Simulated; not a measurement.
Input (CAM-B3LYP/def2-TZVPD):

Input:
```yaml
crystal:
  periodic: [false, false, false]
  atoms:
    - {symbol: Rb, position_ang: [-0.00000000, -0.00000000, -1.92032908]}
    - {symbol: I, position_ang: [0.00000000, 0.00000000, 1.34060710]}
basis:
  gaussian:
    orbitals: def2-TZVPD
hamiltonian:
  xc: {name: CAM-B3LYP}
total_charge: -1
magnetization: {spin_polarized: true, initial_magnetization: 1}
```

Output:

```
WARN dft: RAYON_NUM_THREADS=1 ignored (pool sized by the plan → 1); use --threads N
Functional definition: CAM-B3LYP
integrals: 0.03 GiB planned
767 factors; their error is unknown
integrals: 0.07 GiB planned
310 factors; integrals over basis functions are off by at most 4.0e-5 eV
mean field: 0.45 GiB planned
mean field evaluation 1: about -8758.3689 eV, gradient 1.1e1 eV
mean field evaluation 2: about -8758.7169 eV, gradient 9.9e0 eV
mean field evaluation 4: about -8759.0567 eV, gradient 2.6e-1 eV
mean field evaluation 8: about -8759.2443 eV, gradient 3.5e-1 eV
mean field evaluation 16: about -8759.2447 eV, gradient 2.2e-4 eV
mean field -8759.24473544 eV, -321.8963067983 hartree, gradient 6.1e-6 eV, S^2 0.750121; 3 other end points of the search recorded, 0 dependent functions left out
reference -8759.24482129 eV, -321.8963099531 hartree; 18, 17 occupied and 74, 75 virtual orbitals, 767 factors
Total energy: -8759.24482129 eV, -321.8963099531 hartree
```
